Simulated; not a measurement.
Results of a calculation; reference values are marked as such.
Species: neutral copper. Configuration: [Ar] 3d10 4s1 (the NIST ground configuration). Code: a radial shooting solver on a logarithmic mesh with Libxc functionals. Model: Dirac Kohn-Sham, BP86, spin-unpolarised, spherical densities, finite nucleus; Fermi nuclear charge, rms radius 3.8823 fm.

Spin-orbit splittings of the eigenvalues, e(l+1/2) - e(l-1/2), with zeta = 2 splitting/(2l+1) and mean radii in bohr:

| shell | occ. | splitting (eV) | zeta (eV) | <r> j=l-1/2 | <r> j=l+1/2 |
|---|---|---|---|---|---|
| 2p | 6 | 20.51 | 13.67 | 0.2041 | 0.2074 |
| 3p | 6 | 2.585 | 1.723 | 0.7420 | 0.7529 |
| 3d | 10 | 0.2702 | 0.1081 | 1.040 | 1.053 |

The run behind this took 0.13 s of wall time on one thread (processor not recorded).
